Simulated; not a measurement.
Species: the osmium ion Os2+. Configuration: [Xe] 4f14 5d6. All-electron calculation, scalar-relativistic Kohn-Sham, PBE, spin-polarised, spherical densities, finite nucleus; open shells are filled with parallel spins first (spin-orbit coupling, left out, can overturn this in heavy ions); Fermi nuclear charge, rms radius 5.4126 fm. Program: a radial shooting solver on a logarithmic mesh with Libxc functionals.

Normalised radial functions P(r) = r R(r), r in bohr:

```
   r/bohr * 5p down, o 5d down, + 6s down (the largest magnitude, 1.03, reaches the edge; | marks zero, & curves that meet)
0.0006608                             &
0.0008955                             &+
 0.001204                             &+
 0.001632                             &+
 0.002194                             &+
 0.002973                             &+
  0.00403                             o*+
 0.005418                             o*+
 0.007342                             o*+
 0.009872                             o &
  0.01338                             o+ *
  0.01799                             o+  *
  0.02438                            +|o    *
  0.03304                           + |o     *
  0.04442                          +  | o    *
   0.0602                           + |   &
  0.08094                            *+     o
   0.1097                     *       |  +   o
   0.1487                   *         |   +o
   0.1999                         *   o+
   0.2709                       o +   |       *
   0.3642                   o   +     |              *
   0.4936                       o     +     *
   0.6689                *            |   o   +
   0.8994  *                          |       +      o
    1.219   *                        +|                     o
    1.639             *   +           |                   o
    2.221          +            *     |              o
    2.986             +             * |       o
    4.047                    +        *  o
    5.484                          +  *o
    7.374                            +&
```

5p down: eigenvalue -66.550 eV, 3 radial nodes at r = 0.0764, 0.221, 0.547 bohr, <r> = 1.16 bohr, 90 % of the charge inside 1.70 bohr. 5d down: eigenvalue -21.220 eV, 2 radial nodes at r = 0.203, 0.601 bohr, <r> = 1.72 bohr, 90 % of the charge inside 2.67 bohr. 6s down (empty): eigenvalue -19.601 eV, 5 radial nodes at r = 0.0210, 0.0839, 0.217, 0.495, 1.20 bohr, <r> = 2.68 bohr, 90 % of the charge inside 3.88 bohr.

Timing: the calculation behind this needed 0.33 s of wall time on one thread (processor not recorded).
